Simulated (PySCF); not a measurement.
Match the calculated data to a structure.

All candidates are C5H7FSi.

| technique | computed result |
| --- | --- |
| Dipole | 2.34 D [wB97X-D/def2-SVPD] |
| 1H NMR | chemical shifts (computed TMS as zero) by class: 3.27 (1 H), 2.89 (1 H), 2.16 (3 H), 1.39 (1 H), 1.13 (1 H) ppm [GIAO PBE0/pcSseg-1] |
| UV, first state | lowest singlet excitation: 5.26 eV (236 nm, f = 0.028) [TDDFT wB97X-D/def2-SVPD] |
| 13C NMR | chemical shifts (computed TMS as zero) by class: 97.4 (1 C), 84.5 (1 C), 75.5 (1 C), 13.3 (1 C), 5.6 (1 C) ppm [GIAO PBE0/pcSseg-1] |
| Polarisability | 89.5 au [wB97X-D/def2-SVPD] |
| Triplet | lowest triplet excitation (Tamm–Dancoff): 4.53 eV [TDA wB97X-D/def2-SVPD] |
| Rotational structure | rotational constants A, B, C: 4.029, 1.169, 1.034 GHz [GFN2-xTB] |

Electronic properties: PySCF, gas phase, density fitting. Levels stand in brackets. Geometry: GFN2-xTB; no solvent, vibrations or thermal averaging. GFN2-xTB frequencies show an imaginary mode (23i cm⁻¹), so this geometry is no minimum at that level. NMR values are class means; diastereotopic atoms form classes of their own.

Question: Which candidate is it?
A. `CC1=C[SiH2]C=C1F`
B. `C[Si@H]1C=CC=C1F`
C. `CC#C[C@]1(F)C[SiH2]1`
D. `FCC1=C[SiH2]C=C1`
E. `C#CC[Si@@H]1C[C@H]1F`

Answer: C. It is `CC#C[C@]1(F)C[SiH2]1`. Numbering: `[CH3:1][C:2]#[C:3][C@:4]1([F:5])[CH2:6][SiH2:7]1`. Its formula, C5H7FSi, gives 3 degrees of unsaturation: 1 ring and 2 π bonds in the structure found. 5 carbons fall into 5 classes; from least to most shielded: alkyne carbon [C2] (97.4 ppm), alkyne carbon [C3] (84.5 ppm), sp3 C–F carbon [C4] (75.5 ppm), ring sp3 carbon bound to silicon [C6] (13.3 ppm), propargylic carbon [C1] (5.6 ppm). Hydrogen classes from least to most shielded: 1 H on an SiH2 silicon, Si7 (3.27 ppm), 1 H on an SiH2 silicon, Si7 (2.89 ppm), 3 H on a propargylic carbon, C1 (2.16 ppm), 1 H on an sp3 carbon bound to silicon, C6 (1.39 ppm), 1 H on an sp3 carbon bound to silicon, C6 (1.13 ppm). The optimised geometry has point group C1 and is an asymmetric top.

The others, at the same levels:
- `CC1=C[SiH2]C=C1F` fails: its computed 13C shifts are 180.8 (1 C), 162.2 (1 C), 129.2 (1 C), 99.7 (1 C), 21.2 (1 C) ppm, 1H shifts are 5.91 (1 H), 5.09 (1 H), 4.56 (2 H), 2.20 (3 H) ppm and rotational constant A is 3.592 GHz (against 4.029 GHz).
- `C[Si@H]1C=CC=C1F` fails: its computed 13C shifts are 191.1 (1 C), 153.7 (1 C), 129.3 (1 C), 124.8 (1 C), -7.0 (1 C) ppm, 1H shifts are 7.03 (1 H), 6.37 (1 H), 5.60 (1 H), 4.73 (1 H), 0.47 (3 H) ppm and lowest singlet excitation is 4.23 eV (293 nm, f = 0.051) (against 5.26 eV).
- `C#CC[Si@@H]1C[C@H]1F` fails: its computed 13C shifts are 82.5 (1 C), 78.6 (1 C), 74.7 (1 C), 6.3 (1 C), -0.2 (1 C) ppm, 1H shifts are 5.67 (1 H), 3.60 (1 H), 2.07 (1 H), 1.93 (1 H), 1.55 (1 H), 1.21 (1 H), 1.11 (1 H) ppm and rotational constant A is 3.847 GHz (against 4.029 GHz).
- `FCC1=C[SiH2]C=C1` fails: its computed 13C shifts are 166.4 (1 C), 152.2 (1 C), 137.9 (1 C), 123.6 (1 C), 88.2 (1 C) ppm, 1H shifts are 6.94 (1 H), 6.41 (1 H), 6.21 (1 H), 5.53 (2 H), 4.71 (2 H) ppm and lowest singlet excitation is 4.49 eV (276 nm, f = 0.049) (against 5.26 eV).

Each candidate is one conformer, not necessarily the lowest. The conformers computed, where there is a choice (atom-mapped SMILES and torsion angles):
- `[CH:1]#[C:2][CH2:3][Si@@H:4]1[CH2:5][C@H:6]1[F:7]`: C2–C3–Si4–C5 27°
- `[F:1][CH2:2][C:3]1=[CH:4][SiH2:5][CH:6]=[CH:7]1`: F1–C2–C3–C4 0°

Wall time of the runs with 14 atoms in the input: PBE0/pcSseg-1 NMR shielding (5 runs), 20 to 38 s each; TDDFT PBE0/def2-SVPD, 39 s; TDDFT wB97X-D/def2-SVPD (3 runs), 46 to 67 s each. They ran on one thread of Arm Neoverse N1 or Arm Neoverse V1. Each time covers all that its run computed. The hosts were shared with other jobs.
